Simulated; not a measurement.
Intended: H6GeSi, charge +1, doublet, geometry from GFN2-xTB (a state made from the parent by changing its charge; the spin is typed, not shown lowest), the program with B3LYP/3-21G.

The program was given this input:
Input:
```yaml
crystal:
  atoms:
    - {symbol: Si, position_ang: [-1.75847881, 0.18877367, 0.04121700]}
    - {symbol: Ge, position_ang: [0.83984733, -0.09015807, -0.01968519]}
    - {symbol: H, position_ang: [-2.07760148, -0.76786809, 1.10464093]}
    - {symbol: H, position_ang: [-1.83905130, 1.61449823, 0.37089979]}
    - {symbol: H, position_ang: [-2.07420277, -0.20350849, -1.33512099]}
    - {symbol: H, position_ang: [1.08696965, -1.51821680, -0.42207669]}
    - {symbol: H, position_ang: [1.33210882, 0.90007122, -1.03922658]}
    - {symbol: H, position_ang: [1.31536597, 0.21725091, 1.37377159]}
basis:
  gaussian:
    orbitals: 3-21G.json
hamiltonian:
  xc: b3lyp
total_charge: 1
magnetization: {spin_polarized: true, initial_magnetization: 1}
```
The basis file holds 3-21G in the JSON format of the Basis Set Exchange.

What the program printed (banner, timings and long lists left out):

```
Error: YAML parse error: error: line 2 column 3: crystal: missing field `lattice` (a structure is typed as `lattice` and `atoms`, a molecule's as `atoms` in Å alone, or read from a run's directory, `checkpoint`)
 --> <input>:2:3
  |
1 | crystal:
2 |   atoms:
  |   ^ crystal: missing field `lattice` (a structure is typed as `lattice` and `atoms`, a molecule's as `atoms` in Å alone, or read from a run's directory, `checkpoint`)
3 |     - {symbol: Si, position_ang: [-1.75847881, 0.18877367, 0.041217…
4 |     - {symbol: Ge, position_ang: [0.83984733, -0.09015807, -0.01968…
  |
```

Question: Why isn't this the intended calculation, and what should change?

Answer: periodic was left out. The program stops before any SCF cycle: `Error: YAML parse error: error: line 2 column 3: crystal: missing field 'lattice' (a structure is typed as 'lattice' and 'atoms', a molecule's as 'atoms' in Å alone, or read from a run's directory, 'checkpoint')`. Mend: periodic: [false, false, false].
```diff
 crystal:
+  periodic: [false, false, false]
   atoms:
```
The mended run converges to -2358.19287 Eh.
